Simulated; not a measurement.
Initial-state core-level shifts of the curium ion Cm+ when its valence configuration changes from [Rn] 5f7 7s2. All-electron calculation, scalar-relativistic Kohn-Sham, r2SCAN, spin-polarised, spherical densities, finite nucleus; open shells are filled with parallel spins first (spin-orbit coupling, left out, can overturn this in heavy ions); meta-GGA in the generalised Kohn-Sham scheme; Fermi nuclear charge, rms radius 5.8153 fm. Program: a radial shooting solver on a logarithmic mesh with Libxc functionals. Shifts are changes of the shell-averaged eigenvalues in eV (positive: less bound); the change of the density at the nucleus, which sets a Mossbauer isomer shift, is in e/bohr^3, on a base of 9.647e+06.

valence               3p       4p       5p       6s  density at nucleus
5f7 7s1 7p1       -1.256   -1.256   -1.253   -1.224              -257.7
5f6.5 7s2 7p0.5   -4.644   -4.608   -4.464   -3.438              +124.2
5f5 7s2 7p2      -19.346  -19.131  -18.333  -13.624              +558.4
5f5 6d1 7s2 7p1  -16.040  -15.841  -15.073  -10.428              +475.5
5f7 6d0.5 7s1.5   +0.800   +0.801   +0.811   +0.887              -143.3
5f9              +11.674  +11.662  +11.430   +8.894              -714.0
5f5 7s1 7p3      -20.323  -20.110  -19.307  -14.554              +182.4
5f6 7s2 7p1       -9.415   -9.332   -9.008   -6.851              +260.6
5f6 6d1 7s2       -6.198   -6.120   -5.799   -3.604              +199.3

Timing: 10 timed runs behind this took 0.22 to 0.27 s of wall time each (median 0.24 s), on one thread (processor not recorded).
